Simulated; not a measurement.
# Molecular dynamics of BFH₄O₂

Input:

```yaml
crystal:
  periodic: [false, false, false]
  atoms:
    - { symbol: B, position_ang: [-0.06872, 0.141225, -0.00091] }
    - { symbol: O, position_ang: [0.06976, -0.096956, 1.572919] }
    - { symbol: H, position_ang: [-0.821984, -0.248489, 1.93685] }
    - { symbol: O, position_ang: [0.873054, -0.503625, -0.76201] }
    - { symbol: H, position_ang: [1.725923, -0.579543, -0.314392] }
    - { symbol: F, position_ang: [-1.360474, 0.058365, -0.385487] }
    - { symbol: H, position_ang: [0.225781, 1.502505, 0.207049] }
    - { symbol: H, position_ang: [0.167259, 1.055417, 1.166682] }
basis:
  gaussian: { orbitals: "6-31G*" }
hamiltonian:
  xc: b3lyp
  dispersion: d4
md:
  timestep: 0.5
  n_steps: 200
  ensemble: nve
  temperature: 300.0
  initial_velocities: maxwell_boltzmann
  seed: 4454
```

Command:

```bash
$ dft run input.yaml --threads 1 --pin off --max-ram 2048MiB --backend cpu --events-out ev --progress --plain --runs-dir out
```

It starts at the highest image of a converged band. Of that band: The profile has 2 maxima (images 6, 9) with wells between them (image 7): this band takes more than one step, which may be the mechanism or a detour left from its start path. Neighbouring images differ by up to 1.5 eV, so the band resolves the path poorly. A vibrational analysis at the climbing image gives one clearly imaginary mode, 1508i cm⁻¹: a first-order saddle point.

Output, in part (step lines, the closing report, with atoms numbered from 0):

```
md step     0: t =     0.00 fs  T =   300.0 K  F+E_penalty+E_count = -7553.71413621 eV  E_kin = 0.232668 eV  conserved = -7553.48146821 eV  (24 SCF iters)
[... lines left out ...]
Total energy: -7555.75938301 eV, -277.6690358480 hartree
Atom 0 at    -0.173867    -0.422228     0.238754 Å, force    -0.250197     1.485646    -4.237148 eV/Å
Atom 1 at    -0.039371    -0.783515     1.462119 Å, force     1.142445    -1.430960     3.721737 eV/Å
Atom 2 at    -0.555823    -0.599156     2.241709 Å, force    -0.729135     0.252008    -0.118393 eV/Å
Atom 3 at     0.913163    -0.572873    -0.616068 Å, force    -0.344918    -0.112002     0.461211 eV/Å
Atom 4 at     1.690246    -0.932124    -0.135213 Å, force    -0.650355     0.249889    -0.271759 eV/Å
Atom 5 at    -1.306855     0.129569    -0.287712 Å, force     0.832153    -0.444522     0.444361 eV/Å
Atom 6 at     0.444215     9.701773    -1.984289 Å, force     0.081415     0.092411    -0.018967 eV/Å
Atom 7 at     0.930885    10.256151    -2.096837 Å, force    -0.081407    -0.092471     0.018957 eV/Å
Dipole moment:     0.120327    -0.118406     0.628929 e Å
```

The steps, from the saved trajectory:

```csv
time (fs),T (K),potential energy less start (eV),conserved less start (meV/atom)
0,300,0.000,0.00
3,233,0.052,0.02
6,130,0.132,0.05
9,138,0.126,0.06
12,354,-0.041,0.08
15,897,-0.463,0.07
18,1777,-1.146,-0.05
21,2495,-1.704,-0.15
24,2695,-1.857,0.00
27,2963,-2.066,-0.06
30,3033,-2.121,-0.16
33,2444,-1.663,0.00
36,1914,-1.251,0.09
39,1920,-1.256,0.07
42,2329,-1.574,-0.01
45,2658,-1.829,-0.08
48,2737,-1.890,0.03
51,3024,-2.114,-0.08
54,3056,-2.139,-0.12
57,2520,-1.722,0.00
60,1969,-1.294,0.07
63,1808,-1.169,0.07
66,2123,-1.413,0.02
69,2602,-1.786,-0.11
72,2687,-1.851,-0.02
75,2821,-1.955,0.03
78,3147,-2.209,-0.21
81,2734,-1.888,-0.04
84,2201,-1.474,0.04
87,1979,-1.302,0.04
90,2066,-1.369,0.05
93,2430,-1.652,-0.02
96,2780,-1.924,-0.09
99,2898,-2.015,-0.01
```

All steps were run. The conserved energy stayed within 0.22 meV per atom of its start (net change -0.032 meV per atom), so the integration is sound. The kinetic energy rose, since the run started high on the potential surface and went downhill. It ends in pieces (BFH2O2 + H2), so much of that is their flight and rotation, not heat. A run of 0.1 ps of so small a system gives no equilibrium averages. The orbitals stay closed-shell, which can raise the energy where a bond breaks towards radicals; this wasn't checked here.

Between its relaxed ends the band would form B1–H7, O2–H8 and break B1–O2, H7–H8. These pairs go: B1–H7 1.41 → 10.38 Å, O2–H8 1.23 → 11.64 Å, B1–O2 1.60 → 1.28 Å, H7–H8 1.06 → 0.75 Å. In the last frame they stand as before the step (other bonds may differ from the relaxed reactants and products). It ends as BFH2O2 + H2. Pairs count as bonded within 1.25 times the sum of covalent radii (0.12 Å more for H–H).

Last frame:

```xyz
8
Properties=species:S:1:pos:R:3
B -0.174 -0.422 0.239
O -0.039 -0.783 1.462
H -0.556 -0.599 2.242
O 0.913 -0.573 -0.616
H 1.690 -0.932 -0.135
F -1.307 0.130 -0.288
H 0.444 9.702 -1.984
H 0.931 10.256 -2.097
```

Time of the run: 7.3 min on 1 thread of Intel(R) Xeon(R) Platinum 8259CL CPU @ 2.50GHz (Skylake/Cascade Lake), with other jobs on the host, peak memory 0.14 GiB.
